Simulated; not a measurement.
Reactions of BClH$_{6}$SiSn, SMILES `B[SiH](Cl)[SnH3]`.

Gas-phase electronic energies from the program, PBE0-D4/def2-TZVP geometries. CCSD(T)/CBS adds triple-zeta CCSD(T) − MP2 to the extrapolated MP2 energy (def2 sets, frozen cores). This one scheme is used for every species, atoms too. Open shells (•) are unrestricted, without spin–orbit coupling. Spin–orbit coupling would lower the free atoms: a little for B, Cl, Si; strongly for Sn. Elements past krypton have def2 core potentials. Bonds to Sn are less sure, by a few kJ/mol each and by 10 to 20 or more in all where they break to atoms, as the def2 sets lack core-valence functions. Each species was taken in one conformer, which may not be the lowest.

Task: Order these by ΔE at CCSD(T)/CBS, lowest first. (Estimate.)
A. `B[SiH](Cl)[SnH3]` + H₂ → `B[SiH2]Cl` + `[SnH4]`
B. `B[SiH](Cl)[SnH3]` + `C=C[SiH2]N` → `BN[SiH2]C=C` + `Cl[SiH2][SnH3]`
C. `B[SiH](Cl)[SnH3]` + `B[SiH2]F` → `B[SiH](B)F` + `Cl[SiH2][SnH3]`
D. `B[SiH](Cl)[SnH3]` + H–F → `B[SiH](F)Cl` + `[SnH4]`
E. `B[SiH](Cl)[SnH3]` + SiH₄ → `B[SiH]([SiH3])Cl` + `[SnH4]`
F. `B[SiH](Cl)[SnH3]` + `O[SiH3]` → `B[SiH](Cl)O[SiH3]` + `[SnH4]`
G. `B[SiH](Cl)[SnH3]` → B• + Cl• + 6 H• + Si• + Sn•
H. `B[SiH](Cl)[SnH3]` + CH₄ → `C[SiH](Cl)[SnH3]` + BH₃

Result: B (-36.5 kcal/mol), D (-23.2 kcal/mol), F (-19.3 kcal/mol), H (-1.4 kcal/mol), C (+2.1 kcal/mol), A (+4.8 kcal/mol), E (+7.9 kcal/mol), G (+661.7 kcal/mol).

Largest T1 diagnostic: 0.014, for B•.

Wall times of runs on species here (2 to 13 atoms): PBE0-D4/def2-TZVP relaxation (18 runs), 0.15 s to 3 min each; PBE0-D4/def2-TZVP vibrational analysis (18 runs), 0.15 s to 7 min each. They ran on 2 to 4 threads of various AMD EPYC, Arm Neoverse and Intel Xeon processors (where recorded). Some hosts were shared, and the program was a development build.
